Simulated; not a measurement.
```yaml
crystal:
  periodic: [false, false, false]
  atoms:
    - {symbol: C, position_ang: [0.566818, 1.473163, -0.234353]}
    - {symbol: C, position_ang: [0.493308, 0.170971, -0.465725]}
    - {symbol: Cl, position_ang: [1.491907, -0.560434, -1.685450]}
    - {symbol: Ge, position_ang: [-0.687103, -1.061542, 0.477406]}
    - {symbol: H, position_ang: [-0.060410, 1.921520, 0.527904]}
    - {symbol: H, position_ang: [1.239280, 2.123007, -0.783967]}
    - {symbol: H, position_ang: [-1.634319, -1.721391, -0.533533]}
    - {symbol: H, position_ang: [0.160487, -2.139084, 1.166629]}
    - {symbol: H, position_ang: [-1.481369, -0.252510, 1.513988]}
basis:
  gaussian: {orbitals: pcseg-2}
total_charge: 1
magnetization: {spin_polarized: true, initial_magnetization: 1}
hamiltonian: {xc: {name: SVWN5}}
```

```sh
$ dft run in.yaml --threads 4 --pin off --events-out ev --progress --plain --max-ram 10444MiB
```

It prints (some lines left out):

```
Functional definition: SVWN5
1222 factors; their error is unknown
mean field evaluation 1: about -71015.1322 eV, gradient 7.5e1 eV
mean field evaluation 2: about -70879.4473 eV, gradient 1.5e2 eV
mean field evaluation 4: about -71035.3792 eV, gradient 3.2e1 eV
mean field evaluation 8: about -71042.5651 eV, gradient 1.2e0 eV
mean field evaluation 16: about -71042.5239 eV, gradient 5.1e-3 eV
mean field -71042.52387142 eV, -2610.7645979223 hartree, gradient 1.9e-5 eV, S^2 0.751619; 5 other end points of the search recorded, 0 dependent functions left out
reference -71042.52391946 eV, -2610.7645996880 hartree; 33, 32 occupied and 174, 175 virtual orbitals, 1222 factors
Total energy: -71042.52391946 eV, -2610.7645996880 hartree
```

It took 3.2 s on 4 threads of an Intel Xeon on a shared host, with 0.42 GiB of host memory at the peak.
